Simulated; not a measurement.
Reactions of `FCN[SiH2]F`.

Program: an electronic-structure code. Geometries: PBE0-D4/def2-TZVP. ΔE: electronic, gas phase. CCSD(T)/CBS adds triple-zeta CCSD(T) − MP2 to the extrapolated MP2 energy (def2 sets, frozen cores). This one scheme is used for every species, atoms too. Open shells (•) are unrestricted, without spin–orbit coupling. Spin–orbit coupling would lower the free atoms: a little for C, F, Si. Each species was taken in one conformer, which may not be the lowest.

(1) Order these by ΔE at CCSD(T)/CBS, lowest first. (Best estimate.)
A. `FCN[SiH2]F` → C• + 2 F• + 5 H• + N• + Si•
B. `FCN[SiH2]F` + CH₄ → `C[SiH2]NCF` + H–F
C. `FCN[SiH2]F` → `NCF` + `F[SiH]`
D. `FCN[SiH2]F` + `C=C[SiH2]O` → `C=C[SiH2]O[SiH2]F` + `NCF`
E. `FCN[SiH2]F` + `FBS` → `FBSCF` + `N[SiH2]F`
F. `FCN[SiH2]F` + `[SiH3]S` → `F[SiH2][SiH2]S` + `NCF`

Largest T1 diagnostic: 0.015, for `F[SiH]`.

Answers

(1) D (-16.5 kcal/mol), E (+1.4 kcal/mol), F (+17.2 kcal/mol), B (+36.5 kcal/mol), C (+63.9 kcal/mol), A (+883.6 kcal/mol).

Wall times of runs on species here: PBE0-D4/def2-TZVP vibrational analysis (11 runs), 1.2 s to 4 min each. They ran on 2 to 3 threads of Arm Neoverse V1 or Arm Neoverse V2 (where recorded), plus one NVIDIA H100 GPU for one of the runs. Some shared hosts and GPUs; development build.
